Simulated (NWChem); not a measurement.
```tsv
	SMILES	formula	geometry optimised at
A	[NH2][Ga]([NH2])[NH2]	GaN3H6	PBE0/def2-SVP
B	[NH2][Al]([NH2])[NH2]	AlN3H6	PBE0/def2-SVP
C	BO	BH3O	PBE0/def2-SVP
D	[F][Al]([F])[Br]	AlBrF2	PBE0/def2-SVP
```

Task: Rank by static isotropic polarisability, lowest first, as NWChem gives it at B3LYP/def2-SVPD. Flexible species stand in one conformer each, which need not be the lowest.

Result: C (21.6 bohr³), D (42.4 bohr³), B (51.8 bohr³), A (54.1 bohr³)
